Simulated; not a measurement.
Reactions of H6InNOSi, SMILES `[OH][InH][NH][SiH3]`.

Calculated with an electronic-structure code (gas phase, PBE0-D4/def2-TZVP geometries, no zero-point term in ΔE). CCSD(T)/CBS is the MP2 limit (def2-TZVPP, def2-QZVPP) plus CCSD(T) − MP2 in def2-TZVPP, frozen cores. This one scheme is used for every species. Functionals use def2-TZVPP. def2 core potentials past Kr. For In outer-core shells are correlated without core-valence functions, which leaves a few kJ/mol of doubt a bond. Each species was taken in one conformer, which may not be the lowest.

```
                                                                                   reaction  r2SCAN-D4 (kJ/mol)  PBE-D4 (kJ/mol)
                                  `[OH][InH][NH][SiH3]` + H₂S → `[OH][InH][SH]` + `N[SiH3]`                 -71              -71
                   `[OH][InH][NH][SiH3]` + `S[SiH2]S` → `[SiH3]S[SiH2]S` + `[NH2][InH][OH]`                  -8              -15
`[OH][InH][NH][SiH3]` + `F[CH2][AlH][SiH3]` → `F[CH]([SiH3])[AlH][SiH3]` + `[NH2][InH][OH]`                  62               53
                             `[OH][InH][NH][SiH3]` + `NBF` → `FBN[SiH3]` + `[NH2][InH][OH]`                  18               18
                       `[OH][InH][NH][SiH3]` + `NB(N)O` → `NB(N)O[SiH3]` + `[NH2][InH][OH]`                 -37              -33
`[OH][InH][NH][SiH3]` + `[OH][In]([SH])[Cl]` → `[SiH3][O][In]([SH])[Cl]` + `[NH2][InH][OH]`                 -38              -32
                                  `[OH][InH][NH][SiH3]` + H₂O → `[OH][InH][OH]` + `N[SiH3]`                 -10               -9
`[OH][InH][NH][SiH3]` + `[CH3][In]([OH])[F]` → `[CH3][In]([F])[O][SiH3]` + `[NH2][InH][OH]`                 -46              -38
```

(1) Give the CCSD(T)/CBS values in the same order. (An estimate is asked.)

Largest T1 diagnostic: 0.017, for `[OH][InH][OH]`.

## Answers

(1) Computed: -61, -3, 68, 19, -34, -40, 1, -46 kJ/mol.

Wall-clock times of runs on species here (3 to 13 atoms): PBE-D4/def2-TZVPP single point (19 runs), 0.2 to 9.1 s each on 2 to 4 threads; PBE0-D4/def2-TZVP vibrational analysis (14 runs), 0.8 s to 3.1 min each on 2 to 4 threads, plus one NVIDIA H100 GPU for one of the runs. They ran on various AMD EPYC, Arm Neoverse and Intel Xeon processors (where recorded). Some hosts and some GPUs were shared, and the program was a development build.
